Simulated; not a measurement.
Values are calculated unless marked as measured or tabulated.
Ionisation ladder of cadmium, from Cd44+ to Cd47+. Each ion is in the ground configuration listed by NIST, and IE = E(next ion) - E(this ion), with E = 0 for the bare nucleus. Code: a radial shooting solver on a logarithmic mesh with Libxc functionals. Model: Dirac Kohn-Sham, PBE, spin-unpolarised, spherical densities, point nucleus.

| species | configuration | IE, Delta-SCF (eV) | -e(HOMO) (eV) | HOMO | IE, NIST (eV) | kind | error (eV) |
|---|---|---|---|---|---|---|---|
| Cd44+ | [He] 2s2 | 7434.1 | 7344.5 | 2s1/2 | 7414 | semi-emp. | +20.1 |
| Cd45+ | [He] 2s1 | 7608.5 | 7522.8 | 2s1/2 | 7608.0 | theory | +0.6 |
| Cd46+ | [He] | 31585 | 31205 | 1s1/2 | 31451.1 | theory | +134.1 |
| Cd47+ | 1s1 | 32295 | 31959 | 1s1/2 | 32341.6 | theory | -46.2 |

Reference values: NIST Atomic Spectra Database (exp. = measured, semi-emp. = semi-empirical, theory = theoretical value adopted there). The ionisation energy per charge of the ion left behind rises most, in proportion, at Cd46+ ([He]), from 165.40 to 672.03 eV. Spin polarisation and multiplet splitting are left out, so open shells lie too high by an amount that depends on their filling. Nuclear size, the Breit interaction and QED, all absent here, shift the 1s and 2s values of heavy ions.

Beside tabulated values, note that spin-unpolarised runs miss the spin-polarisation part of the exchange energy of open shells.

Time and hardware: 4 timed runs behind this needed 0.02 to 0.04 s of wall time each, on one thread (processor not recorded).
